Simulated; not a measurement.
CH5FOSi (`OC[SiH2]F`). The species carries charge 0 and has multiplicity 1.

Z-matrix (Å, degrees):
```
C
Si 1 1.876
O 1 1.422 2 111.4
H 1 1.095 2 109.6 3 -117.9
H 1 1.100 2 111.0 3 125.2
F 2 1.608 1 106.2 3 -54.9
H 2 1.486 1 112.2 3 -172.8
H 2 1.482 1 111.8 3 61.7
H 3 0.961 1 108.4 2 58.0
```

Question: What are the harmonic wavenumbers in cm⁻¹ at PBE0-D4/def2-TZVP (finite differences of forces, unscaled)? (An estimate is asked.)

Answer: The calculation gave: 83, 178, 287, 356, 568, 654, 727, 803, 852, 926, 958, 1070, 1159, 1294, 1386, 1455, 2227, 2248, 3003, 3084, 3855.

Question: Is this a minimum?

Answer: Yes, all 21 modes are real.

Question: Give the ideal-gas thermochemistry at 298.15 K and 1 bar (rigid rotor, harmonic oscillator; point group C1, symmetry number 1).

Answer: Zero-point energy 162.5 kJ/mol; H(298) − E = 180.0 kJ/mol; entropy 314.4 J/(mol·K), of which translation 163.5, rotation 106.0, vibration 44.9; G(298) − E = 86.2 kJ/mol. Modes under 100 cm⁻¹ are hindered rotations or soft bends, so the harmonic entropy is rough.

Question: And at 400, 500, 600, 800 and 1000 K?

Answer: 
```
T (K)  H − E (kJ/mol)  S (J/mol/K)  G − E (kJ/mol)
  400           189.8        342.7            52.8
  500           201.2        367.9            17.2
  600           213.8        391.0           -20.8
  800           242.2        431.7          -103.1
 1000           273.5        466.6          -193.0
```

Question: Rotational constants (cm⁻¹)?

Answer: 0.3469, 0.1298, 0.1051.

Wall-clock times of runs on this molecule (9 atoms): PBE0-D4/def2-TZVP relaxation, 35 s; PBE0-D4/def2-TZVP vibrational analysis, 2.2 min. They ran on 2 threads of Arm Neoverse V1. The hosts were shared with other jobs. The program was a development build.
